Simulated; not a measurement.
Cost and result up the ladder for Ni tetraethynylporphyrin (C₂₈H₁₂N₄Ni) (45 atoms). Total charge 0; singlet. Geometry: PBE-D4/def2-SVP.

```xyz
45

C     0.668   -2.970    5.287
C     0.535   -2.372    4.225
C     0.378   -1.677    2.988
C    -0.651   -2.062    2.116
C    -1.559   -3.136    2.424
C    -2.418   -3.230    1.365
C    -2.019   -2.212    0.428
N    -0.931   -1.491    0.887
C    -2.683   -2.015   -0.792
C    -3.795   -2.847   -1.118
C    -4.751   -3.563   -1.396
C    -2.285   -1.023   -1.700
C    -2.957   -0.815   -2.956
C    -2.309    0.218   -3.573
C    -1.252    0.624   -2.683
N    -1.233   -0.139   -1.528
C    -0.374    1.673   -2.992
C    -0.528    2.365   -4.230
C    -0.662    2.960   -5.294
C     0.652    2.062   -2.117
C     1.557    3.139   -2.423
C     2.413    3.236   -1.362
C     2.015    2.217   -0.425
N     0.930    1.492   -0.887
C     2.679    2.020    0.794
C     3.789    2.854    1.123
C     4.743    3.571    1.405
C     2.284    1.024    1.700
C     2.959    0.813    2.954
C     2.315   -0.224    3.569
C     1.257   -0.628    2.680
N     1.235    0.138    1.527
H     0.786   -3.497    6.223
H    -1.522   -3.728    3.344
H    -3.255   -3.918    1.207
H    -5.594   -4.194   -1.642
H    -3.816   -1.400   -3.298
H    -2.508    0.684   -4.543
H    -0.779    3.485   -6.232
H     1.520    3.730   -3.343
H     3.247    3.927   -1.202
H     5.585    4.202    1.654
H     3.817    1.399    3.297
H     2.516   -0.692    4.537
Ni    0.000    0.000    0.000
```

The program on 2 threads of AMD EPYC 7R13 on a shared host and a share (18 GiB) of an NVIDIA H100 80GB HBM3. Times are rough, and most runs start from the orbitals of an earlier one. No level here is sound enough to serve as a yardstick. Binding counts from free atoms at the same level (C triplet, N quartet, H doublet, Ni triplet; other spins of the atoms weren't run), without zero-point energy or a counterpoise term.

B3LYP takes the VWN-RPA correlation. Single mean-field runs in def2-SVP, def2-TZVP are fitted with def2-universal-jkfit.

Run but left out: MP2/def2-SVP (restricted singlet, unstable towards broken spin symmetry).

| level | functions | binding energy per atom (eV) | remarks |
| --- | --- | --- | --- |
| r2SCAN-D4/def2-SVP | 539 | 5.71 | restricted SCF unstable in HF |
| PBE-D4/def2-TZVP | 1109 | 5.86 | restricted SCF unstable in HF |
| ωB97X-V/def2-SVP | 539 | 5.62 | restricted SCF unstable in HF |
| PBE0-D4/def2-SVP (with forces) | 539 | 5.78 | restricted SCF unstable in HF |
| CAM-B3LYP-D4/def2-SVP | 539 | 5.65 | restricted SCF unstable in HF |
| B3LYP-D4/def2-SVP | 539 | 5.66 | restricted SCF unstable in HF |
| PBE0-D4/def2-TZVP | 1109 | 5.66 | restricted SCF unstable in HF |
| PBE-D4/def2-SVP (with forces) | 539 | 5.98 | restricted SCF unstable in HF |

**Question.** Estimate how long each takes.

**Answer.** B3LYP-D4/def2-SVP 4.6 s; PBE-D4/def2-SVP (with forces) 6.5 s; r2SCAN-D4/def2-SVP 7 s; CAM-B3LYP-D4/def2-SVP 8 s; PBE-D4/def2-TZVP 8.5 s; ωB97X-V/def2-SVP 9 s; PBE0-D4/def2-SVP (with forces) 9.5 s; PBE0-D4/def2-TZVP 11 s. On shared hardware such times vary by a factor of up to 3.
